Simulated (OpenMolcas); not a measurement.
# Pa4+ in a ligand field

Pa4+ with 6 ligands (fluoride) in trigonal prismatic coordination (D3h) at 2.21 Å, a polar angle of 52.0° against the regular 49.1°. A charge of +0.333 e stands 2.8 Å behind each ligand. Ligand basis ANO-RCC-VDZP.

```
Program             : OpenMolcas 26.06
Method              : CASSCF
Basis               : ANO-RCC-VDZP [8s7p5d3f1g]
Scalar Hamiltonian  : DKH2, point nucleus
Active space        : 1 electron in 7 orbitals (5f)
State averaging     : 2S+1 = 2 odd, 7 roots
Spin-orbit coupling : state interaction with AMFI integrals over the reference wave functions
```

The lowest spin-free states (labels of D3, the rotations of D3h), above the lowest:

```
State  Degeneracy  E (cm-1)  Free-ion L (%)
  2A1           1       0.0         F (100)
  2A2           1      1047         F (100)
  2A2           1      2722         F (100)
   2E           2      2962         F (100)
   2E           2      3841         F (100)
```

The lowest levels with spin-orbit coupling:

```json
{"E (cm-1)": "0.0", "Degeneracy": "2", "Label": "E1/2", "2S+1": "2", "J": "2.56", "|mJ| (%)": "5/2 (99)", "g": "0.24 0.24 3.76"}
{"E (cm-1)": "2023", "Degeneracy": "2", "Label": "E1/2", "2S+1": "2", "J": "2.54", "|mJ| (%)": "1/2 (100)", "g": "0.83 2.42 2.42"}
{"E (cm-1)": "2773", "Degeneracy": "2", "Label": "E3/2", "2S+1": "2", "J": "2.50", "|mJ| (%)": "3/2 (100)", "g": "0.00 0.00 2.43"}
{"E (cm-1)": "5610", "Degeneracy": "2", "Label": "E1/2", "2S+1": "2", "J": "3.53", "|mJ| (%)": "7/2 (99)", "g": "0.02 0.02 7.62"}
{"E (cm-1)": "7862", "Degeneracy": "2", "Label": "E1/2", "2S+1": "2", "J": "3.55", "|mJ| (%)": "1/2 (100)", "g": "1.07 4.43 4.43"}
{"E (cm-1)": "8404", "Degeneracy": "2", "Label": "E3/2", "2S+1": "2", "J": "3.50", "|mJ| (%)": "3/2 (100)", "g": "0.00 0.00 3.11"}
{"E (cm-1)": "8604", "Degeneracy": "2", "Label": "E1/2", "2S+1": "2", "J": "3.45", "|mJ| (%)": "5/2 (100)", "g": "0.23 0.23 5.49"}
```

Electric-dipole absorption from the lowest level at this geometry, strongest bands:

| E (cm-1) | λ (nm) | Label | f |
| --- | --- | --- | --- |
| 2023 | 4940 | E1/2 | 2.58e-05 |
| 2773 | 3610 | E3/2 | 3.33e-05 |
| 7862 | 1270 | E1/2 | 2.20e-05 |
| 8404 | 1190 | E3/2 | 3.89e-06 |

Powder χT (cm3 K/mol): 0.447 at 2 K, 0.448 at 10 K, 0.454 at 50 K, 0.461 at 100 K, 0.476 at 200 K, 0.491 at 300 K. The effective moment at 300 K is 2.828 √(χT) = 1.98 μB.

Hund's rules give f1 the level 2F5/2 with g = 0.857, so an isolated free-ion multiplet has χT = g² J(J+1) / 8 = 0.804 cm3 K/mol. The computed 0.491 at 300 K differs by -39 %, through the field's splitting, the mixing of terms and any other multiplet in reach.

Stevens parameters of the J = 5/2 multiplet, which is 2773 cm-1 wide (cm-1, z along the main axis): B20 = -1.294e+02, B40 = -5.086e+00.

Metal share of the active 5f orbitals (Löwdin): 94, 94, 95, 97, 97, 97, 98 %; Mulliken charge of the metal 2.59.

No measured value stands beside these numbers; the geometry is a model, was not optimised and need not be the one that this ion takes.

The RASSCF and RASSI steps took 66 s on 1 thread of Arm Neoverse V1 (shared host); the integral step is not counted.
